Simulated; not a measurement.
Results of a calculation; reference values are marked as such.
All-electron atom: Ar III in [He] 2s2 2p4 3s2 3p4 3d2 (not the ground configuration).

Code: a radial shooting solver on a logarithmic mesh with Libxc functionals. Model: non-relativistic Kohn-Sham, BLYP, spin-unpolarised, spherical densities, point nucleus.

Energy parts (hartree):
total: -505.88581
kinetic: 505.37719
electron-nucleus: -1172.85129
Hartree: 189.20501
exchange-correlation: -27.61672

Orbitals (lengths in bohr, moments of r in powers of bohr; <r^-3> diverges for s and p1/2; r(90%) holds 90 % of the orbital's charge):
| orbital | occ. | eigenvalue (hartree) | r(90%) | <r^4> | <r^-3> | <r> |
|---|---|---|---|---|---|---|
| 1s | 2 | -118.8128 | 0.154 | 0.0002537 | - | 0.08608 |
| 2s | 2 | -13.88538 | 0.621 | 0.06276 | - | 0.4003 |
| 2p | 4 | -11.73239 | 0.584 | 0.04969 | 139.5 | 0.3559 |
| 3s | 2 | -2.18362 | 1.82 | 4.654 | - | 1.217 |
| 3p | 4 | -1.60811 | 1.98 | 6.529 | 17.03 | 1.291 |
| 3d | 2 | -0.73497 | 2.57 | 18.91 | 1.489 | 1.537 |

The highest occupied level is 3d at -20.000 eV. Virial ratio -V/T = 2.00101. Summed over all electrons, <r^2> = 18.15 bohr^2, which gives a Langevin (diamagnetic) susceptibility term of -14.4 x 10^-6 cm^3/mol. The density falls to 0.001 e/bohr^3 at r = 3.31 bohr. The electron density at the nucleus is 3892 e/bohr^3.

The run behind this took 0.1 s on one thread (processor not recorded).
